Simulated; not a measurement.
Two members of one family (Series NbX4), computed with an electronic-structure code in the gas phase; def2 core potentials for Nb, no spin–orbit coupling. HOMO and LUMO are taken over both spins. A negative affinity means that the extra electron isn't bound at that geometry and level; within about 0.2 eV of zero the sign isn't settled. Binding counts from free atoms in the multiplicity of their measured ground term, without zero-point energy. Sets without diffuse functions give affinities that are too small. The spins of the ions were chosen, not always searched. Names give formal oxidation states. A dash marks a value that wasn't run or was left out as unsound. The structures are stationary points that may keep the symmetry of their start. Remarks come from the PBE and PBE0 runs and from stability tests at other levels; not every state was tested. A HOMO above zero means that the electron is unbound at that level and held by the basis, or that self-interaction error raises the level; the energy of removing that electron tells which.

First: Nb(NHMe)4 (doublet, charge 0, r2SCAN-D4/def2-SVP geometry; oxidised ion singlet, reduced ion singlet).

Cartesian coordinates in Å:
```
Nb 0.000 0.000 0.000
N 1.923 -0.339 -0.415
C 2.713 0.176 -1.520
H 2.401 -1.127 0.031
H 2.892 -0.572 -2.318
H 2.192 1.029 -1.987
H 3.704 0.548 -1.190
N -1.255 -1.115 -1.083
C -1.646 -2.497 -0.874
H -1.513 -0.806 -2.024
H -1.157 -3.203 -1.575
H -1.370 -2.813 0.147
H -2.739 -2.643 -0.970
N -0.461 1.893 -0.438
C 0.353 3.083 -0.272
H -1.442 2.147 -0.593
H 0.053 3.704 0.597
H 1.407 2.795 -0.114
H 0.329 3.737 -1.166
N -0.207 -0.439 1.937
C -1.420 -0.762 2.665
H 0.553 -0.212 2.586
H -1.790 0.072 3.295
H -2.227 -1.013 1.954
H -1.292 -1.641 3.327
```

```tsv
level	HOMO (eV)	LUMO (eV)	gap (eV)	vertical IE (eV)	vertical EA (eV)	binding per atom (eV)
PBE-D4/def2-SVP	-2.68	-1.30	1.37	–	–	4.04
PBE-D4/def2-TZVP	-2.84	-1.48	1.35	5.60	-0.52	4.01
r2SCAN-D4/def2-TZVP	-3.13	-1.07	2.06	–	–	3.89
PBE0-D4/def2-SVP	-4.21	-0.24	3.97	–	–	3.95
PBE0-D4/def2-TZVP	-4.33	-0.40	3.92	5.90	-0.81	3.91
```

Metal–donor distances: 4 × N 2.00 Å. Remarks: HOMO above zero (-1 singlet).

Second: Nb(OEt)4 (doublet, charge 0, r2SCAN-D4/def2-SVP geometry; oxidised ion singlet, reduced ion singlet).

Cartesian coordinates in Å:
```
Nb -0.246 0.141 -0.449
O 0.142 1.287 1.028
C 0.166 1.351 2.428
C -1.233 1.346 3.020
H 0.756 0.502 2.831
H 0.696 2.277 2.719
H -1.194 1.420 4.118
H -1.818 2.195 2.633
H -1.764 0.417 2.755
O -1.494 -1.201 -0.993
C -2.020 -2.416 -0.533
C -2.645 -2.292 0.847
H -2.779 -2.761 -1.261
H -1.215 -3.179 -0.516
H -3.080 -3.252 1.168
H -1.887 -1.996 1.593
H -3.442 -1.532 0.846
O 1.134 -1.114 -0.041
C 2.508 -1.384 -0.089
C 3.264 -0.631 0.993
H 2.652 -2.475 0.033
H 2.906 -1.119 -1.089
H 4.342 -0.850 0.940
H 3.121 0.455 0.881
H 2.899 -0.922 1.992
O -0.754 1.489 -1.686
C -0.381 2.339 -2.735
C 0.463 1.628 -3.778
H -1.304 2.733 -3.199
H 0.168 3.210 -2.324
H 0.725 2.312 -4.601
H 1.400 1.253 -3.333
H -0.084 0.770 -4.199
```

Task: Estimate how these quantities change from the first to the second (second minus first).

Result: 
```tsv
level	Δ HOMO (eV)	Δ LUMO (eV)	Δ gap (eV)	Δ vertical IE (eV)	Δ vertical EA (eV)	Δ binding per atom (eV)
PBE-D4/def2-SVP	-0.59	-0.67	-0.08	–	–	0.33
PBE-D4/def2-TZVP	-0.53	-0.60	-0.06	0.30	0.57	0.31
r2SCAN-D4/def2-TZVP	-0.62	-0.69	-0.07	–	–	0.34
PBE0-D4/def2-SVP	-0.53	-0.84	-0.31	–	–	0.33
PBE0-D4/def2-TZVP	-0.47	-0.74	-0.27	0.42	0.75	0.31
```

Metal–donor distances: 4 × O 1.90 to 1.91 Å. Remarks: HOMO above zero (-1 singlet).

Wall-clock times with 25 to 33 atoms in the input: PBE-D4/def2-SVP single point (2 runs), 4.5 to 7 s each on 2 to 4 threads, plus one NVIDIA H100 GPU for one of the runs; PBE-D4/def2-TZVP single point (6 runs), 4.9 to 13 s each on 2 to 4 threads, plus one NVIDIA H100 GPU for 3 of the runs; PBE0-D4/def2-SVP single point (2 runs), 4.2 to 14 s each on 2 to 4 threads, plus one NVIDIA H100 GPU for one of the runs; PBE0-D4/def2-TZVP single point (6 runs), 5.5 to 28 s each on 2 to 4 threads, plus one NVIDIA H100 GPU for 3 of the runs; r2SCAN-D4/def2-TZVP single point (2 runs), 8.5 to 25 s each on 2 to 4 threads, plus one NVIDIA H100 GPU for one of the runs; r2SCAN-D4/def2-SVP relaxation (2 runs), 89 s to 2.9 min each on 2 to 4 threads, plus one NVIDIA H100 GPU for one of the runs. They ran on 2 to 4 threads of AMD EPYC 7R13 or Arm Neoverse V2, plus one NVIDIA H100 GPU for 10 of the runs. This isn't a like-for-like benchmark. The hosts and some GPUs were shared, and the program was a development build.
